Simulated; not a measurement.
The same bond dissociation along the group C, Si, Ge.

Program: an electronic-structure code. Geometries: PBE0-D4/def2-TZVP. ΔE: electronic, gas phase. CCSD(T)/CBS adds triple-zeta CCSD(T) − MP2 to the extrapolated MP2 energy (def2 sets, frozen cores). This one scheme is used for every species, atoms too. No spin–orbit coupling; open shells (•) take unrestricted orbitals. For Ge outer-core shells are correlated without core-valence functions, so the limit isn't a true one: a few kJ/mol of doubt a bond, and 10 to 20 or more in all where bonds break to atoms. Scalar relativity is left out up to krypton.

Order these by ΔE at CCSD(T)/CBS, lowest first. (An estimate is asked.)
A. `F[SiH](F)Cl` → `F[Si](F)Cl`• + H•
B. `[F][GeH]([F])[Cl]` → `[F][Ge]([F])[Cl]`• + H•
C. `FC(F)Cl` → `F[C](F)Cl`• + H•

B (+386.1 kJ/mol), A (+433.1 kJ/mol), C (+458.1 kJ/mol).

Largest T1 diagnostic: 0.015, for `F[C](F)Cl`•.

Wall times of runs on species here (4 to 5 atoms): PBE0-D4/def2-TZVP relaxation (6 runs), 9 to 46 s each; PBE0-D4/def2-TZVP vibrational analysis (6 runs), 28 to 61 s each. They ran on 2 threads (processor not recorded). The program was a development build.
